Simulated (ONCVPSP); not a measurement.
## PBEsol ONCV dataset for Fm (Z = 100), scalar-relativistic all-electron reference.

fermium (Fm), optimised norm-conserving Vanderbilt (ONCV), made with ONCVPSP 4.0.1 (PBEsol, scalar-relativistic). Core [Xe] 4f14 5d10, reference 5f12 6s2 6p6 7s2. Waves: 6s+7s: rc 1.90 bohr, ncon 4, nbas 8, qcut 8.2 1/bohr, 3 projectors, debl 1.2 Ha; 6p: rc 2.35 bohr, ncon 4, nbas 7, qcut 7.1 1/bohr, 1 projector; d scattering state at 0.37 Ha: rc 2.15 bohr, ncon 4, nbas 8, qcut 4.1 1/bohr, 2 projectors, debl 1.6 Ha; 5f: rc 1.30 bohr, ncon 5, nbas 9, qcut 11.2 1/bohr, 2 projectors, debl 1.6 Ha. Local part: polynomial inside 1.05 bohr (lpopt 5, dvloc0 0 Ha). Core correction: none.

(1) Does this generation succeed?

Results:

(1) No. ONCVPSP 4.0.1 stopped with "ERROR pspot: first pseudo wave function has node, program will stop": the optimised pseudo-wave of the first projector has a node, so the radial equation cannot be inverted for a potential. It happened in the s channel.

The ONCVPSP run behind this lasted 0.26 s of wall time on one thread (processor not recorded). The command was `oncvpsp.x < Fm.dat > Fm.out`.
